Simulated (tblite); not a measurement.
Species: C₄H₁₄OSi₃.
Cartesian coordinates in Å at the GFN2-xTB level; atoms count from 1:
```
atom  x, y, z in Å
C1    -0.7323   -1.3862    1.6015
C2    -1.1347   -0.1248    0.8344
Si3   -1.7164   -0.5566   -0.9142
C4    -1.8816    1.0977   -1.8654
O5    -1.2637    2.0893   -1.5670
Si6    0.2381    1.2227    0.9237
C7     1.5886    1.0093   -0.3942
Si8    2.5929   -0.5982   -0.3695
H9    -0.4757   -1.1439    2.6310
H10    0.1315   -1.8604    1.1418
H11   -1.5455   -2.1112    1.6192
H12   -1.9927    0.3114    1.3591
H13   -3.0344   -1.2067   -0.9631
H14   -0.7657   -1.3660   -1.6841
H15   -2.5608    1.1374   -2.7436
H16    0.8649    1.0563    2.2511
H17   -0.3566    2.5601    0.9075
H18    1.1479    1.1386   -1.3817
H19    2.2801    1.8425   -0.2682
H20    3.7463   -0.4773   -1.2688
H21    1.7775   -1.7290   -0.8316
H22    3.0819   -0.8856    0.9817
```

Calculated harmonic vibrations of the isolated species, GFN2-xTB (tblite), most abundant isotopes, no scaling. The method is semi-empirical: single wavenumbers can be off by several per cent or more. Modes of hydrogen on silicon can be 10 to 20 % off. One conformer, not necessarily the lowest.

Harmonic wavenumbers (cm⁻¹): 47.9, 59.5, 72.3, 79.6, 102.8, 123.1, 145.7, 180.3, 214.3, 232.2, 269.0, 310.9, 388.0, 448.4, 489.4, 497.6, 508.3, 522.6, 572.3, 595.0, 620.4, 649.9, 708.0, 733.1, 753.7, 773.2, 785.4, 795.0, 802.0, 806.3, 816.6, 830.6, 839.9, 990.5, 1027.7, 1051.7, 1079.0, 1143.9, 1149.4, 1268.8, 1361.9, 1422.7, 1454.6, 1509.6, 1517.4, 1746.0, 2146.8, 2201.5, 2210.9, 2228.1, 2237.4, 2246.3, 2264.0, 2696.9, 2903.5, 2979.6, 2994.6, 3000.6, 3019.5, 3034.7.

A = 1331, B = 816.1, C = 716.1 MHz; mass 162.035 u (most abundant isotopes); point group C1, symmetry number 1.

Q: What is the zero-point energy?

A: Half the sum of the wavenumbers: 34330 cm⁻¹ = 410.68 kJ/mol.

Q: Entropy at 350 K, 1 bar (ideal gas, RRHO, classical rotation)?

A: Translation 175.64, rotation 129.21, vibration 219.37: S = 524.2 J/(mol K).

Q: And Cp and H(350 K) − H(0)?

A: Cp = 244.86 J/(mol K), of which vibrations give 211.60 (their classical limit is 60 R = 498.9); H(350 K) − H(0) = 50.90 kJ/mol without the zero-point energy, 39.26 from vibrations.

Q: How do the functions run with temperature in this model?

A: 
```tsv
T (K)	S (J/(mol K))	Cp (J/(mol K))	H − H(0) (kJ/mol)	G − H(0) (kJ/mol)	ln q(vib)
150	369.2	132.5	12.72	-42.67	4.94
250	450.9	192.2	28.96	-83.76	8.98
298.15	487.1	218.9	38.86	-106.35	10.88
400	558.4	267.2	63.71	-159.65	14.80
600	680.7	335.9	124.48	-283.92	22.09
900	830.5	401.9	235.98	-511.43	31.90
```

q(vib) and H(0) count from the zero-point level.

Q: Blend soft modes into free rotors: weight 1/[1 + (100 cm⁻¹/ν̃)⁴] for the oscillator and the rest for a rotor with moment μB/(μ + B), μ = h/(8π²ν), B = 10⁻⁴⁴ kg m². What vibrational entropy results?

A: 199.94 J/(mol K) in place of 219.37, which changes −T·S at 350 K by +6.80 kJ/mol.

Q: What must be added to the electronic energy to get the Gibbs energy at 350 K and 1 bar?

A: ZPE + [H(350 K) − H(0)] − T·S = 410.68 + 50.90 − 183.48 = 278.10 kJ/mol.

Hindered rotation and anharmonicity are outside this model. Other conformers, if any are populated, would add a mixing term that is left out. The structure is chiral; the term R ln 2 for an equal mix with its mirror image is left out.

Time: 2.2 s. Hardware: one thread of an Arm Neoverse N1, no GPU, on a shared host. This covers the Hessian and the dipole derivatives.
